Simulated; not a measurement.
Species: the calcium ion Ca+. Configuration: [Ar] 4s1 (the NIST ground configuration). All-electron calculation, Dirac Kohn-Sham, PBE, spin-unpolarised, spherical densities, point nucleus. Program: a radial shooting solver on a logarithmic mesh with Libxc functionals.

Spin-orbit splittings of the eigenvalues, e(l+1/2) - e(l-1/2), with zeta = 2 splitting/(2l+1) and mean radii in bohr:

| shell | occ. | splitting (eV) | zeta (eV) | <r> j=l-1/2 | <r> j=l+1/2 |
|---|---|---|---|---|---|
| 2p | 6 | 3.687 | 2.458 | 0.3260 | 0.3286 |
| 3p | 6 | 0.3854 | 0.2570 | 1.262 | 1.269 |
| 3d | 0 | 0.02054 | 0.008216 | 1.968 | 1.973 |
| 4p | 0 | 0.03031 | 0.02021 | 4.409 | 4.427 |

Time and hardware: the run behind this took 0.06 s of wall time on one thread (processor not recorded).
